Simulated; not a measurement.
Spin polarisation of the 6p5 shell in At. Start: [Hg] 6p(up 2.5, down 2.5); electrons of 6p are moved from spin down to spin up, other shells keep equal spins. All-electron calculation, scalar-relativistic Kohn-Sham, LDA (Slater exchange, Perdew-Wang correlation), spin-polarised, spherical densities, point nucleus. Program: a radial shooting solver on a logarithmic mesh with Libxc functionals.

| moment (Bohr magnetons) | E - E(0) (eV) | e(6p up) (eV) | e(6p down) (eV) | 6s down minus up (eV) | 5d down minus up (eV) |
|---|---|---|---|---|---|
| 0 | 0.000 | -6.849 | -6.849 | 0.000 | 0.000 |
| 0.25 | -0.007 | -6.906 | -6.789 | 0.111 | 0.030 |
| 0.5 | -0.029 | -6.962 | -6.726 | 0.223 | 0.061 |
| 0.75 | -0.066 | -7.016 | -6.662 | 0.334 | 0.091 |
| 1 | -0.118 | -7.068 | -6.595 | 0.446 | 0.121 |

At moment 1 the spin-polarisation energy is -0.118 eV and the 6p exchange splitting 0.472 eV, that is 0.472 eV per Bohr magneton; E = -I m^2/4 would give I = 0.472 eV.

Timing: 5 timed runs behind this needed 0.41 to 0.42 s of wall time each (median 0.41 s), on one thread (processor not recorded).
